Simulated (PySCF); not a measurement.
Compound: Cu(AsH3)(SeMe), CH₆AsCuSe (singlet state).
SMILES: `C[Se][Cu]<-[AsH3]`

The closed-shell ground state was solved at several levels (PySCF, density fitting, gas phase). Isolated species at its PBE0-D3(BJ)/def2-SVP geometry, gas phase. The calculation is non-relativistic and has no spin–orbit coupling, an omission that weighs most on arsenic and selenium.

```tsv
level	basis functions	HOMO (eV)	LUMO (eV)	gap (eV)	dipole (D)
PBE0/pcSseg-1 (pcSseg-2 on Cu)	202	-5.02	-0.73	4.29	7.04
PBE/pcJ-1 (pcSseg-1 on As, pcSseg-1 on Cu, pcSseg-1 on Se)	214	-3.99	-1.47	2.52	6.23
B3LYP/def2-SVPD	181	-5.01	-1.32	3.69	6.73
PBE/pcSseg-1 (pcSseg-2 on Cu)	202	-4.06	-1.51	2.55	6.16
```

Task: Estimate the row for B3LYP/pcSseg-1 (pcSseg-2 on Cu), a basis of 202 functions; the other rows only guide the guess.

Result: HOMO -4.80 eV, LUMO -0.92 eV, gap 3.88 eV, dipole 6.69 D.

Task: Over all these levels, which gives the widest orbital gap and which the narrowest?

Result: PBE0/pcSseg-1 (pcSseg-2 on Cu) (global hybrid, 25 % exact exchange) has the widest, 4.29 eV, and PBE/pcJ-1 (pcSseg-1 on As, pcSseg-1 on Cu, pcSseg-1 on Se) (GGA) the narrowest, 2.52 eV. Functional and basis both differ between the two, so the spread mixes both effects.

Task: In the pcSseg-1 (pcSseg-2 on Cu) basis, how does the gap go with the fixed share of exact exchange?

Result: PBE (0 %) 2.55 eV; B3LYP (20 %) 3.88 eV; PBE0 (25 %) 4.29 eV. Each rise in the share widens the gap here.

Task: How far do the dipole and the HOMO energy spread over the levels?

Result: The dipole runs from 6.16 to 7.04 D (mean 6.57 D) and the HOMO from -5.02 to -3.99 eV.

Timing: 5 timed runs behind this (inputs of 10 atoms) took 36 to 56 s of wall time each (median 52 s), on one thread of Arm Neoverse V1. Among them: B3LYP/pcSseg-1 Cu:pcSseg-2 NMR shielding, 36 s; PBE0/pcSseg-1 Cu:pcSseg-2 NMR shielding, 52 s; PBE/pcSseg-1 Cu:pcSseg-2 NMR shielding, 54 s; TDDFT B3LYP/def2-SVPD, 56 s. Each time covers all that its run computed. The hosts were shared with other jobs.
